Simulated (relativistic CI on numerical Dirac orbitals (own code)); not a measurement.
Inner-shell lines of Hs XCVIII

Method of calculation: Dirac-Coulomb-Breit CI, separate exchange-only KLI orbitals for each configuration, a model potential for QED, valence Slater integrals scaled by 0.9 (own radial code, finite nucleus).

CI space (outside the closed core 1s2 2p6): 2s²3s, 2s3s3p, 2s3s4p, 2s²3p, 2s3p4p, 2s3p². Levels of other configurations are missing.

The table holds the strongest lines. The upper levels have an inner-shell vacancy. Auger decay, open to those above the ionisation limit, is not computed, and radiative decays to configurations outside the model are missing too. Absolute energies can be off by a few tenths of a per cent, and at this charge the scaling can make term splittings too narrow, so close lines can change order. LS names give the leading component, which can be well under half, for lower levels too. Brackets number the levels in order of energy.

```
 E (eV)               Upper             Lower   A (s⁻¹)  gA (s⁻¹)
27233.2   2s3s3p ⁴P°1/2 [4]   2s²3s ²S1/2 [1]  1.10e+15  2.20e+15
27250.4   2s3s3p ⁴P°3/2 [5]   2s²3s ²S1/2 [1]  2.71e+15  1.09e+16
27263.4     2s3p² ⁴P1/2 [7]  2s²3p ²P°1/2 [2]  4.28e+15  8.57e+15
27263.9    2s3p² ⁴P3/2 [12]  2s²3p ²P°3/2 [3]  1.75e+15  7.01e+15
27273.0    2s3p² ²D5/2 [13]  2s²3p ²P°3/2 [3]  2.83e+15  1.70e+16
27273.1    2s3p² ²P1/2 [14]  2s²3p ²P°3/2 [3]  2.86e+15  5.71e+15
27287.8    2s3p² ²D3/2 [15]  2s²3p ²P°3/2 [3]  1.11e+15  4.44e+15
27317.7   2s3s3p ²P°1/2 [6]   2s²3s ²S1/2 [1]  1.86e+15  3.71e+15
29781.4    2s3p² ²P1/2 [14]  2s²3p ²P°1/2 [2]  1.71e+15  3.41e+15
29790.5   2s3s3p ²P°3/2 [9]   2s²3s ²S1/2 [1]  1.50e+15  6.01e+15
29796.0    2s3p² ²D3/2 [15]  2s²3p ²P°1/2 [2]  1.60e+15  6.40e+15
29804.3    2s3p² ⁴P5/2 [16]  2s²3p ²P°3/2 [3]  4.35e+14  2.61e+15
29819.4    2s3p² ²P3/2 [17]  2s²3p ²P°3/2 [3]  2.54e+15  1.01e+16
29823.9  2s3s3p ²P°1/2 [10]   2s²3s ²S1/2 [1]  1.52e+15  3.03e+15
29842.6    2s3p² ²S1/2 [18]  2s²3p ²P°3/2 [3]  1.28e+15  2.56e+15
29858.4  2s3s3p ²P°3/2 [11]   2s²3s ²S1/2 [1]  1.84e+14  7.37e+14
35709.4   2s3p4p ⁴D3/2 [22]  2s²3p ²P°1/2 [2]  1.00e+15  4.01e+15
35740.4  2s3s4p ⁴P°3/2 [19]   2s²3s ²S1/2 [1]  1.08e+15  4.31e+15
35741.1  2s3s4p ⁴P°1/2 [20]   2s²3s ²S1/2 [1]  2.92e+14  5.83e+14
35745.1   2s3p4p ⁴P1/2 [24]  2s²3p ²P°1/2 [2]  8.70e+14  1.74e+15
35759.8   2s3p4p ⁴P3/2 [33]  2s²3p ²P°3/2 [3]  5.21e+14  2.08e+15
35760.0   2s3p4p ²D5/2 [34]  2s²3p ²P°3/2 [3]  1.04e+15  6.26e+15
35770.4   2s3p4p ²P1/2 [35]  2s²3p ²P°3/2 [3]  1.05e+15  2.10e+15
35773.1   2s3p4p ²D3/2 [36]  2s²3p ²P°3/2 [3]  5.41e+14  2.16e+15
35809.1  2s3s4p ²P°1/2 [21]   2s²3s ²S1/2 [1]  8.04e+14  1.61e+15
36752.0   2s3p4p ⁴P3/2 [30]  2s²3p ²P°1/2 [2]  2.04e+14  8.16e+14
36754.0   2s3p4p ²P1/2 [31]  2s²3p ²P°1/2 [2]  8.63e+14  1.73e+15
36759.3   2s3p4p ²D3/2 [32]  2s²3p ²P°1/2 [2]  6.57e+14  2.63e+15
36771.8  2s3s4p ²P°3/2 [26]   2s²3s ²S1/2 [1]  5.68e+14  2.27e+15
36775.9  2s3s4p ²P°1/2 [27]   2s²3s ²S1/2 [1]  8.64e+14  1.73e+15
36782.1   2s3p4p ²P3/2 [38]  2s²3p ²P°3/2 [3]  3.16e+14  1.26e+15
36788.1   2s3p4p ²P1/2 [39]  2s²3p ²P°3/2 [3]  6.36e+14  1.27e+15
36791.1   2s3p4p ²D5/2 [40]  2s²3p ²P°3/2 [3]  8.51e+14  5.10e+15
36808.5   2s3p4p ²P3/2 [42]  2s²3p ²P°3/2 [3]  5.48e+14  2.19e+15
36837.5  2s3s4p ²P°3/2 [28]   2s²3s ²S1/2 [1]  3.06e+14  1.23e+15
```

Run time: the run behind this took 0.33 s on one thread (processor not recorded).
